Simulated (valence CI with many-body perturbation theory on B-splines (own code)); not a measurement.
# Cm XV in brief

Method: relativistic CI+MBPT: four valence electrons over a frozen Dirac-Fock core [Xe] 4f14 5d10, radial functions for each j: 8 s, 8 p, 9 d, 9 f, 6 g, 3 h, 2 i, with the one-electron correlation potential Σ1, the two-electron term Σ2, the three-electron term Σ3, Breit, model QED; selected CI, second order for the rest, scaled by the run's own slope (own B-spline code, finite nucleus).

No measured spectrum was set against this ion. As an estimate, terms of the open shell hold to a few per cent of their energy, and close levels can change places; configurations with another count of f electrons can be misplaced by thousands of cm⁻¹. Core correlation moves these levels by up to 30000 cm⁻¹, and in measured spectra 5 to 20 % of such shifts remained as error; rates that hang on mixing are uncertain with them.

Levels are named by their leading jj configuration (3d3/2^4 stands for four electrons in 3d with j = 3/2), which in mixed levels can hold well under half, so a name can repeat and another be missing.

Rates and lifetimes use the calculated energies. Strong lines usually hold to 10 to 20 %, long lifetimes can be off by a factor of two.

Task: What is the ground level?

Result: (6s^2 6p1/2^2) J=0, composition 70 % 6s²6p² ³P + 28 % 6s²6p² ¹S.

Task: What is the ionisation energy?

Result: 250.37 eV; NIST lists 253 ± 12 eV (theoretical).

Task: How well does LS coupling describe the low levels?

Result: Among the lowest 20 levels the leading LS term, summed over configurations, holds 74 % on average. For single configurations the figures are 71 % in LS and 88 % in jj coupling. Terms mix most in the J = 4 level at 70627 cm⁻¹, where the leading one holds 42 %.

Task: Name the longest-lived excited levels whose lifetime is computed, and their main decay.

Result: (5f5/2 6s^2 6p1/2) J=2 at 56231 cm⁻¹ lives 90.2 ms, mostly by E2 to (6s^2 6p1/2^2) J=0; (5f7/2 6s^2 6p1/2) J=3 at 68295 cm⁻¹ lives 40.7 ms, mostly by M1 to (5f5/2 6s^2 6p1/2) J=2; (5f7/2^2 6s^2) J=6 at 138880 cm⁻¹ lives 23.9 ms, mostly by M1 to (5f5/2 5f7/2 6s^2) J=5. The lifetime of (5f5/2 6s^2 6p1/2) J=3 is too uncertain to give, and may be longer.

Task: Where does the other parity begin?

Result: At (5f5/2 6s 6p1/2^2) J=2, 259430 cm⁻¹.

Time and hardware: the run behind this needed 7.3 min of wall time on one thread of Intel Xeon at 2.3 GHz. The host was shared, so the time is rough.
